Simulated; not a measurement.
Cost and result for the atomization energy of C₅H₁₂O₂Si, SMILES `C=CC[SiH](OC)OC` (20 atoms, 19 bonds).

```csv
atom,x (Å),y (Å),z (Å)
C1,2.617,1.314,-1.289
C2,1.518,0.629,-1.582
C3,0.122,1.069,-1.305
Si4,-0.529,0.237,0.233
O5,-0.320,-1.388,0.197
C6,0.751,-2.091,0.778
O7,-2.129,0.560,0.294
C8,-2.978,0.085,1.314
H9,2.569,2.303,-0.843
H10,3.603,0.912,-1.491
H11,1.623,-0.358,-2.027
H12,0.069,2.152,-1.153
H13,-0.549,0.815,-2.132
H14,0.170,0.743,1.451
H15,1.150,-1.571,1.657
H16,1.565,-2.224,0.059
H17,0.396,-3.077,1.088
H18,-2.624,0.389,2.306
H19,-3.052,-1.007,1.289
H20,-3.971,0.508,1.157
```

Charge 0, multiplicity 1. Geometry: relaxed with PBE0-D4/def2-TZVP. It is one conformer, not always the lowest. Program: an electronic-structure code. All runs use 3 threads of an AMD EPYC 7R13 on a shared host and a share of an NVIDIA H100 80 GB. Times are those of one run each, without the atoms' runs, and a repeat can differ threefold. Electronic energies, without spin–orbit coupling; frozen cores. CCSD(T)/CBS adds CCSD(T) − MP2 in def2-TZVPP to the MP2 limit, and its time is that of the two runs behind it. T1 = 0.011. B3LYP takes the VWN-RPA correlation (the form of Gaussian; ORCA's B3LYP/G).

CCSD(T)/CBS is a level of theory with its own doubt, some kJ/mol a heavy atom from the limit and from the frozen cores, so smaller differences don't rank the functionals.

```
                             level  functions  wall time  atomization (kJ/mol)  difference from CCSD(T)/CBS  per bond
   PBE-D4/def2-TZVPP (with forces)        427      7.5 s                8160.8                        135.5       7.1
                BLYP-D4/def2-TZVPP        427        8 s                8001.5                        -23.8      -1.3
              revPBE-D4/def2-TZVPP        427        9 s                7972.1                        -53.2      -2.8
r2SCAN-D4/def2-TZVPP (with forces)        427        9 s                8037.1                         11.8       0.6
 B3LYP-D4/def2-TZVPP (with forces)        427      9.5 s                8022.7                         -2.6      -0.1
               BHLYP-D4/def2-TZVPP        427       11 s                7811.6                       -213.7     -11.3
           CAM-B3LYP-D4/def2-TZVPP        427       11 s                8063.6                         38.3       2.0
                  CCSD(T)/def2-SVP        176       11 s                7616.2                       -409.1     -21.5
  ωB97M-V/def2-TZVPP (with forces)        427       12 s                8042.3                         17.0       0.9
               PBE-QIDH/def2-TZVPP        427       15 s                7977.7                        -47.6      -2.5
                    MP2/def2-QZVPP        829       16 s                8067.3                         42.0       2.2
                CCSD(T)/def2-TZVPP        427       32 s                7831.8                       -193.5     -10.2
                 CCSD(T)/CBS(def2)          –       47 s                8025.3                          0.0       0.0
```

In def2-TZVPP, CCSD(T) changes the Hartree–Fock value by +1890.7 kJ/mol (the triples alone add +108.5 kJ/mol) and MP2 changes it by +2011.2 kJ/mol; breaking electron pairs costs correlation energy, which Hartree–Fock lacks. From r2SCAN to r2SCAN0 (25 % exact exchange), in def2-TZVPP and without D4, the atomization energy moves by −109.0 kJ/mol: exact exchange takes away binding that semilocal exchange gives to molecules. The D4 term adds +71.3 kJ/mol with B3LYP and +38.7 kJ/mol with PBE0; it sums over pairs of atoms, weighted by their polarisabilities, and B3LYP, whose exchange is more repulsive, gets the larger term.
